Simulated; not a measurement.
Values are calculated unless marked as measured or tabulated.
Cm+, 95 electrons, occupied as [Rn] 5f7 7s2 (the NIST ground configuration).

Level of theory: scalar-relativistic Kohn-Sham, r2SCAN, spin-polarised, spherical densities, finite nucleus; open shells are filled with parallel spins first (spin-orbit coupling, left out, can overturn this in heavy ions); meta-GGA in the generalised Kohn-Sham scheme; Fermi nuclear charge, rms radius 5.8153 fm (a radial shooting solver on a logarithmic mesh with Libxc functionals).

Energy parts (hartree):
total: -31203.0582
kinetic: 37341.1579
electron-nucleus: -79539.6651
Hartree: 11505.5441
exchange-correlation: -510.0952

Orbitals (lengths in bohr, moments of r in powers of bohr; <r^-3> diverges for s and p1/2; r(90%) holds 90 % of the orbital's charge):
[
 {"orbital": "1s down", "occ.": "1", "eigenvalue (hartree)": "-4735.175", "<r^2>": "0.0002317", "<r^-3>": "-", "r(90%)": "0.0238"},
 {"orbital": "1s up", "occ.": "1", "eigenvalue (hartree)": "-4735.175", "<r^2>": "0.0002317", "<r^-3>": "-", "r(90%)": "0.0238"},
 {"orbital": "2s down", "occ.": "1", "eigenvalue (hartree)": "-901.8449", "<r^2>": "0.003440", "<r^-3>": "-", "r(90%)": "0.0841"},
 {"orbital": "2s up", "occ.": "1", "eigenvalue (hartree)": "-901.8445", "<r^2>": "0.003440", "<r^-3>": "-", "r(90%)": "0.0841"},
 {"orbital": "2p up", "occ.": "3", "eigenvalue (hartree)": "-737.9284", "<r^2>": "0.003149", "<r^-3>": "57080", "r(90%)": "0.0830"},
 {"orbital": "2p down", "occ.": "3", "eigenvalue (hartree)": "-737.9283", "<r^2>": "0.003149", "<r^-3>": "57080", "r(90%)": "0.0830"},
 {"orbital": "3s up", "occ.": "1", "eigenvalue (hartree)": "-231.7300", "<r^2>": "0.02202", "<r^-3>": "-", "r(90%)": "0.204"},
 {"orbital": "3s down", "occ.": "1", "eigenvalue (hartree)": "-231.6859", "<r^2>": "0.02202", "<r^-3>": "-", "r(90%)": "0.204"},
 {"orbital": "3p up", "occ.": "3", "eigenvalue (hartree)": "-186.5397", "<r^2>": "0.02403", "<r^-3>": "14110", "r(90%)": "0.215"},
 {"orbital": "3p down", "occ.": "3", "eigenvalue (hartree)": "-186.4933", "<r^2>": "0.02403", "<r^-3>": "14110", "r(90%)": "0.215"},
 {"orbital": "3d up", "occ.": "5", "eigenvalue (hartree)": "-149.6931", "<r^2>": "0.02011", "<r^-3>": "1501", "r(90%)": "0.203"},
 {"orbital": "3d down", "occ.": "5", "eigenvalue (hartree)": "-149.6579", "<r^2>": "0.02011", "<r^-3>": "1501", "r(90%)": "0.203"},
 {"orbital": "4s up", "occ.": "1", "eigenvalue (hartree)": "-61.14037", "<r^2>": "0.1006", "<r^-3>": "-", "r(90%)": "0.427"},
 {"orbital": "4s down", "occ.": "1", "eigenvalue (hartree)": "-61.11996", "<r^2>": "0.1007", "<r^-3>": "-", "r(90%)": "0.427"},
 {"orbital": "4p up", "occ.": "3", "eigenvalue (hartree)": "-46.35225", "<r^2>": "0.1186", "<r^-3>": "3797", "r(90%)": "0.466"},
 {"orbital": "4p down", "occ.": "3", "eigenvalue (hartree)": "-46.33946", "<r^2>": "0.1187", "<r^-3>": "3793", "r(90%)": "0.466"},
 {"orbital": "4d up", "occ.": "5", "eigenvalue (hartree)": "-32.26380", "<r^2>": "0.1289", "<r^-3>": "372.0", "r(90%)": "0.494"},
 {"orbital": "4d down", "occ.": "5", "eigenvalue (hartree)": "-32.24759", "<r^2>": "0.1289", "<r^-3>": "371.6", "r(90%)": "0.494"},
 {"orbital": "4f up", "occ.": "7", "eigenvalue (hartree)": "-17.69187", "<r^2>": "0.1251", "<r^-3>": "84.44", "r(90%)": "0.505"},
 {"orbital": "4f down", "occ.": "7", "eigenvalue (hartree)": "-17.65582", "<r^2>": "0.1250", "<r^-3>": "84.39", "r(90%)": "0.504"},
 {"orbital": "5s up", "occ.": "1", "eigenvalue (hartree)": "-14.23167", "<r^2>": "0.4247", "<r^-3>": "-", "r(90%)": "0.869"},
 {"orbital": "5s down", "occ.": "1", "eigenvalue (hartree)": "-14.10794", "<r^2>": "0.4210", "<r^-3>": "-", "r(90%)": "0.865"},
 {"orbital": "5p up", "occ.": "3", "eigenvalue (hartree)": "-9.60691", "<r^2>": "0.5418", "<r^-3>": "922.9", "r(90%)": "0.987"},
 {"orbital": "5p down", "occ.": "3", "eigenvalue (hartree)": "-9.43349", "<r^2>": "0.5366", "<r^-3>": "939.6", "r(90%)": "0.982"},
 {"orbital": "5d up", "occ.": "5", "eigenvalue (hartree)": "-4.90033", "<r^2>": "0.7387", "<r^-3>": "75.57", "r(90%)": "1.17"},
 {"orbital": "5d down", "occ.": "5", "eigenvalue (hartree)": "-4.68758", "<r^2>": "0.7340", "<r^-3>": "77.03", "r(90%)": "1.17"},
 {"orbital": "6s up", "occ.": "1", "eigenvalue (hartree)": "-2.45771", "<r^2>": "2.007", "<r^-3>": "-", "r(90%)": "1.90"},
 {"orbital": "6s down", "occ.": "1", "eigenvalue (hartree)": "-2.28550", "<r^2>": "2.089", "<r^-3>": "-", "r(90%)": "1.95"},
 {"orbital": "6p up", "occ.": "3", "eigenvalue (hartree)": "-1.31486", "<r^2>": "3.073", "<r^-3>": "154.9", "r(90%)": "2.38"},
 {"orbital": "6p down", "occ.": "3", "eigenvalue (hartree)": "-1.19990", "<r^2>": "3.264", "<r^-3>": "140.9", "r(90%)": "2.46"},
 {"orbital": "5f up", "occ.": "7", "eigenvalue (hartree)": "-0.61127", "<r^2>": "1.735", "<r^-3>": "8.769", "r(90%)": "1.90"},
 {"orbital": "5f down", "occ.": "0", "eigenvalue (hartree)": "-0.40767", "<r^2>": "2.011", "<r^-3>": "8.294", "r(90%)": "2.07"},
 {"orbital": "7s up", "occ.": "1", "eigenvalue (hartree)": "-0.39620", "<r^2>": "13.35", "<r^-3>": "-", "r(90%)": "4.96"},
 {"orbital": "7s down", "occ.": "1", "eigenvalue (hartree)": "-0.37413", "<r^2>": "14.59", "<r^-3>": "-", "r(90%)": "5.19"}
]

The highest occupied level is 7s down at -10.181 eV. The configuration is held as typed, so some empty levels lie below it. Summed over all electrons, <r^2> = 79.00 bohr^2, which gives a Langevin (diamagnetic) susceptibility term of -62.6 x 10^-6 cm^3/mol. The density falls to 0.001 e/bohr^3 at r = 4.85 bohr. For comparison, the ionisation energy in NIST's Atomic Spectra Database is 12.4 eV (semi-empirical). In exact Kohn-Sham theory the highest level is minus the ionisation energy, but local and semilocal functionals leave it too shallow, through self-interaction and a potential that decays too fast; potentials with the right tail come closer.

Timing: the calculation behind this took 0.33 s on one thread (processor not recorded).
